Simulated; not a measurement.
Results of a calculation; reference values are marked as such.
Species: Sb I. Configuration: [Kr] 4d9.75 5s2 5p3 6s0.25 (fractional occupations, a model configuration). Level of theory: Dirac Kohn-Sham, AM05, spin-unpolarised, spherical densities, finite nucleus; open shells fill j = l - 1/2 first; Fermi nuclear charge, rms radius 4.6802 fm (a radial shooting solver on a logarithmic mesh with Libxc functionals).

Spin-orbit splittings of the eigenvalues, e(l+1/2) - e(l-1/2), with zeta = 2 splitting/(2l+1) and mean radii in bohr:

shell  occ.  splitting (eV)  zeta (eV)  <r> j=l-1/2  <r> j=l+1/2
2p        6           251.4      167.6       0.1033       0.1088
3p        6           46.39      30.93       0.3211       0.3325
3d       10           9.653      3.861       0.3034       0.3070
4p        6           8.672      5.781       0.8311       0.8604
4d     9.75           1.264     0.5056        1.017        1.030
5p        3          0.6752     0.4502        2.724        2.856

Timing: the run behind this took 0.14 s of wall time on one thread (processor not recorded).
